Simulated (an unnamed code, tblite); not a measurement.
Cost and result up the ladder for W(NEt)Br4 (C₂H₅Br₄NW) (13 atoms). Total charge 0; singlet. Geometry: r2SCAN-D4/def2-SVP.

```xyz
13

W     1.8498   -0.3615   -0.4972
N     0.1460   -0.3851   -0.3320
C    -1.2593   -0.3341   -0.1324
C    -1.6492    0.7909    0.8218
H    -1.7351   -0.2051   -1.1225
H    -1.5786   -1.3192    0.2564
H    -2.7406    0.7941    0.9575
H    -1.1723    0.6521    1.8028
H    -1.3407    1.7670    0.4204
Br    2.2753   -2.1638   -2.1539
Br    2.5482   -1.9672    1.2702
Br    2.5016    1.4630    1.0612
Br    2.1551    1.2688   -2.3521
```

The unnamed code on 2 threads of AMD EPYC 7R13 on a shared host and a share (18 GiB) of an NVIDIA H100 80GB HBM3; xTB runs through tblite. Times are rough, summed over both states, and most runs start from the orbitals of an earlier one. PBE0-D4/def2-TZVP serves as the yardstick here, not as an exact answer. The other state is a doublet.

In the def2 sets W takes a core potential; there is no spin–orbit coupling. The xTB rows come from tblite.

Raw xTB energies of ions are shifted by several eV.

```
              level  functions  vertical IE (eV)  difference from PBE0-D4/def2-TZVP (eV)
           GFN1-xTB         67             13.79                                    4.57
   PBE-D4/def2-TZVP        355              8.75                                   -0.47
  PBE0-D4/def2-TZVP        355              9.22                                    0.00
           GFN2-xTB         62             13.95                                    4.73
r2SCAN-D4/def2-TZVP        355              9.00                                   -0.22
```

Task: Estimate how long each takes.

Result: PBE0-D4/def2-TZVP 33 s; r2SCAN-D4/def2-TZVP 35 s; PBE-D4/def2-TZVP 35 s. On shared hardware such times vary by a factor of up to 3.
